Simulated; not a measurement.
Gas-phase reaction (SMILES): O[Si](O)(Br)Br + H+ -> O[Si]([OH2+])(Br)Br; protonation at O, whose ΔH is minus the proton affinity.

Geometries: B3LYP-D3(BJ)/def2-TZVP minima from the program, one conformer each, not searched for the lowest. Cores are frozen in the correlated levels unless marked. No spin-orbit coupling. Frozen are the shells of the preceding noble gas and the d and f shells that filled before the atom's block. No relativistic terms. CBS(X,Y): correlation extrapolated as X^-3; Hartree-Fock from the larger set. [CCSD(T)-MP2]/basis is that difference in the basis named. Thermal terms are rigid-rotor harmonic-oscillator values from B3LYP-D3(BJ) frequencies at 298.15 K and 1 atm. 1 Eh = 627.5095 kcal/mol. The proton has no electrons: its energy is zero and its thermal terms are those of translation.

| species | E, RI-MP2/CBS(def2-TZVPP,def2-QZVPP)+[CCSD(T)-MP2]/def2-TZVPP (Eh) | E, B3LYP-D3(BJ)/def2-TZVPD (unnamed code + dftd3) (Eh) | H - E (Eh) | G - E (Eh) |
|---|---|---|---|---|
| O[Si](O)(Br)Br | -5586.20070 | -5589.83318 | 0.03940 | -0.00313 |
| H+ | 0.00000 | 0.00000 | 0.00236 | -0.01000 |
| O[Si]([OH2+])(Br)Br | -5586.48979 | -5590.12335 | 0.05141 | 0.00761 |

**Question.** Work out ΔE and ΔH, ΔG, ΔS and the equilibrium constant at 298.15 K at the first level, then ΔH at the second.

**Answer.** 
1. ΔE = [(-5586.48979)] - [(-5586.20070) + (0.00000)] = -0.28909 Eh = -181.4 kcal/mol at RI-MP2/CBS(def2-TZVPP,def2-QZVPP)+[CCSD(T)-MP2]/def2-TZVPP.
2. The terms H - E add up to 0.00965 Eh, so ΔH = (-0.28909 + (0.00965))×627.5095 = -175.4 kcal/mol.
3. The terms G - E add up to 0.02074 Eh, so ΔG = -168.4 kcal/mol, and ΔS = (0.00965 - (0.02074))×627509.5/298.15 = -23.3 cal/(mol K).
4. log10 K = -ΔG/(RT ln 10) = 123.4, with RT ln 10 = 1.3642 kcal/mol.
5. At B3LYP-D3(BJ)/def2-TZVPD the same steps give ΔE = -182.1 and ΔH = -176.0 kcal/mol, a shift of -0.7 from the first level before rounding.
6. These values are not checked against measurement here, since the tables used lack a sound gas-phase enthalpy of formation for at least one species, or one in the same ion convention.
